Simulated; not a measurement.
The numbers below are computed, except where a source is named.
All-electron atom: Ag in [Kr] 4d10 5s1.

Level of theory: scalar-relativistic Kohn-Sham, revPBE, spin-polarised, spherical densities, finite nucleus; open shells are filled with parallel spins first (spin-orbit coupling, left out, can overturn this in heavy ions); Fermi nuclear charge, rms radius 4.5454 fm (a radial shooting solver on a logarithmic mesh with Libxc functionals).

Energy parts (Ry):
total: -10632.31436
kinetic: 11045.39616
electron-nucleus: -25699.88033
Hartree: 4320.81591
exchange-correlation: -298.64609

Orbitals (lengths in bohr, moments of r in powers of bohr):
| orbital | occ. | eigenvalue (Ry) | <1/r> |
|---|---|---|---|
| 1s up | 1 | -1861.731 | 49.43 |
| 1s down | 1 | -1861.730 | 49.43 |
| 2s down | 1 | -274.1098 | 11.23 |
| 2s up | 1 | -274.1093 | 11.23 |
| 2p down | 3 | -245.8494 | 10.85 |
| 2p up | 3 | -245.8492 | 10.85 |
| 3s up | 1 | -50.24869 | 3.945 |
| 3s down | 1 | -50.24796 | 3.945 |
| 3p up | 3 | -40.96636 | 3.757 |
| 3p down | 3 | -40.96568 | 3.758 |
| 3d up | 5 | -26.33662 | 3.531 |
| 3d down | 5 | -26.33642 | 3.531 |
| 4s down | 1 | -6.97841 | 1.511 |
| 4s up | 1 | -6.97718 | 1.511 |
| 4p down | 3 | -4.29678 | 1.356 |
| 4p up | 3 | -4.29671 | 1.355 |
| 4d up | 5 | -0.54651 | 0.9635 |
| 4d down | 5 | -0.53126 | 0.9751 |
| 5s up | 1 | -0.34162 | 0.4070 |
| 5s down | 0 | -0.28233 | 0.4032 |

The highest occupied level is 5s up at -4.648 eV. The electron density at the nucleus is 1.495e+05 e/bohr^3 (large components only). For comparison, the ionisation energy in NIST's Atomic Spectra Database is 7.576 eV (measured). In exact Kohn-Sham theory the highest level is minus the ionisation energy, but local and semilocal functionals leave it too shallow, through self-interaction and a potential that decays too fast; potentials with the right tail come closer. Spin moment in Bohr magnetons: 1. The density falls to 0.001 e/bohr^3 at r = 4.25 bohr. The spin density at the nucleus is 17.00 e/bohr^3 (1s 0.08, 2s 0.07, 3s -0.02, 4s 0.01, 5s 16.86). Summed over all electrons, <r^2> = 48.22 bohr^2, which gives a Langevin (diamagnetic) susceptibility term of -38.2 x 10^-6 cm^3/mol.

The calculation behind this needed 0.28 s on one thread (processor not recorded).
